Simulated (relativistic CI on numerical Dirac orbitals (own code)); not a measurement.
**One change at a time: Rg39+**

Base calculation: Dirac-Coulomb-Breit CI, separate exchange-only KLI orbitals for each configuration, a model potential for QED, unscaled Slater integrals.

Configuration list (outside the closed core [Kr] 4d10 4f14): 5s²5p⁶5d⁴, 5s²5p⁶5d³5f, 5s²5p⁵5d⁵, 5s²5p⁶5d³5g, 5s²5p⁶5d³6s, 5s²5p⁵5d⁴5f, 5s5p⁶5d⁵, 5s²5p⁶5d²5f6s, 5s²5p⁶5d³6p, 5s²5p⁵5d⁴5g, 5s5p⁶5d⁴5f, 5s²5p⁶5d²5f5g, 5s²5p⁶5d²6s6p, 5s²5p⁶5d³6d, 5s²5p⁶5d³7s, 5s²5p⁶5d²6s², 5s²5p⁶5d5f6s², 5s²5p⁶5d5g6s², 5s²5p⁵5d²5f6s², 5p⁶5d⁶, 5p⁵5d⁷, 5p⁵5d⁶5f. Double excitations out of closed p, d and f shells are left out; levels of such configurations are missing from the list, as are those of other unlisted configurations, and high levels can miss mixing partners. These lack a partner that the ground configuration has and come out too high: 5s²5p⁵5d⁴5g.

Variants: (1) QED terms removed; (2) only the first 3 configurations. Shifts of the energy above 5s²5p⁶5d⁴ ³P0, in cm⁻¹, for the lowest level and the first level of each name with at least 55 % of one term (blank where a level changes its place among those of its configuration and J or its character, or is not in the variant):

| Level | Base | Δ(1) | Δ(2) |
| --- | --- | --- | --- |
| 5s²5p⁶5d⁴ ³P0 | 0 | 0 | 0 |
| 5s²5p⁶5d⁴ ⁵D0 | 578972 | -1076 | +1016 |
| 5s²5p⁶5d⁴ ³H5 | 601702 | -1075 | +5521 |
| 5s²5p⁶5d⁴ ¹I6 | 611192 | -1075 | +6615 |
| 5s²5p⁶5d⁴ ³G5 | 911949 | -1616 | +5161 |
| 5s²5p⁶5d⁴ ³H6 | 913853 | -1617 | +6113 |
| 5s²5p⁶5d⁴ ³P1 | 979952 | -1610 | +1468 |
| 5s²5p⁶5d⁴ ¹G4 | 983986 | -1611 | +1760 |

At this charge energies of transitions that change n are usually good to better than 1 %, and those within a shell (Δn = 0) to a few per cent. Terms inside the open d or f shell come out 10 to 20 % too wide with unscaled integrals.

Ionisation energy from the two ground configurations alone: base 1429.38 eV.

LS names give the leading component of a level, which can be under half, so a name can repeat, a term be missing and a line seem to break the LS rules.

Time and hardware: 3 timed runs behind this needed 0.73 to 13 s of wall time each, on one thread of AMD EPYC 7R43 (Zen 3). The hosts were shared with other jobs, which can slow a run.
